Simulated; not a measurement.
Problem. The mean radii <r> (bohr) of the occupied orbitals of an atom or ion are listed with their occupations. Method: non-relativistic Kohn-Sham, LB94 model potential, spin-polarised, spherical densities, point nucleus; computed with a radial shooting solver on a logarithmic mesh with Libxc functionals.

| orbital | occ. | <r> |
|---|---|---|
| 1s down | 1 | 0.01438 |
| 1s up | 1 | 0.01438 |
| 2s down | 1 | 0.05987 |
| 2s up | 1 | 0.05987 |
| 2p down | 3 | 0.05040 |
| 2p up | 3 | 0.05040 |
| 3s up | 1 | 0.1475 |
| 3s down | 1 | 0.1475 |
| 3p up | 3 | 0.1394 |
| 3p down | 3 | 0.1394 |
| 3d up | 5 | 0.1201 |
| 3d down | 5 | 0.1201 |
| 4s up | 1 | 0.3074 |
| 4s down | 1 | 0.3075 |
| 4p up | 3 | 0.3047 |
| 4p down | 3 | 0.3048 |
| 4d up | 5 | 0.2965 |
| 4d down | 5 | 0.2967 |
| 4f up | 7 | 0.2755 |
| 4f down | 7 | 0.2757 |
| 5s up | 1 | 0.6032 |
| 5s down | 1 | 0.6017 |
| 5p up | 3 | 0.6183 |
| 5p down | 3 | 0.6166 |
| 5d up | 5 | 0.6534 |
| 5d down | 5 | 0.6512 |
| 5f up | 6 | 0.7349 |
| 6s up | 1 | 1.150 |
| 6s down | 1 | 1.157 |
| 6p up | 3 | 1.208 |
| 6p down | 3 | 1.218 |

Name the element and its charge. Open shells, if any, are filled with parallel spins first.

Solution. Z = 105, dubnium, charge +13: Db13+ in [Rn] 5f6. The 1s radius gives Z: for a bare nucleus <r> = 1.5/Z, 0.01429 bohr for Z = 105, and screening makes it slightly larger (0.01438 here). The occupations add up to 92, and the charge is Z minus that.

Time and hardware: the run behind this needed 0.34 s (wall time) on one thread (processor not recorded).
